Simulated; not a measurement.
The gradient vanishes at this geometry of ZnH2.

```xyz
3

Zn    -0.8215    -0.2505    -0.4787
H      0.6377    -0.7165     0.2904
H      0.1839     0.9669     0.1883
```
Charge 0, spin multiplicity 3.

### Question
A frequency calculation with PBE0-D3(BJ)/def2-TZVP, unrestricted follows. What does it show?

### Answer
Minimum. Harmonic wavenumbers (cm⁻¹): 607, 1060, 1224. The finite-difference Hessian keeps the D3 coordination weights fixed. At this point <S²> = 2.01. The multiplicity was held at 3; other spin states were not compared, and one may lie lower.
